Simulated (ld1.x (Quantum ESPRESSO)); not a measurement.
**PBE RRKJ dataset for copper, scalar-relativistic all-electron reference.**

```json
{"Element": "copper", "Generator": "ld1.x (Quantum ESPRESSO) 7.5", "Type": "norm-conserving RRKJ (Kleinman–Bylander form)", "Functional": "PBE", "Relativity": "scalar-relativistic", "Frozen core": "[Ar]", "Valence charge": "11", "Reference configuration": "3d10 4s0.5 4p0 (charge +0.5)", "Partial waves": "4s (bound): rc 1.70 bohr; 4p (bound, empty): rc 2.85 bohr; 3d (bound): rc 1.05 bohr", "Local potential": "all-electron potential smoothed inside 1.60 bohr (lloc = -2)", "Core correction": "a·sin(br)/r model core inside 0.65 bohr"}
```

(1) Does the generator finish with these settings?

Answers

(1) No. ld1.x (Quantum ESPRESSO) 7.5 stopped with "compute_chi: n is too large": the Bessel-function wave could not be built (negative determinant in compute_phi), and the routine for χ then failed on it.

Cost: the run behind this lasted 0.08 s of wall time on one thread (processor not recorded).
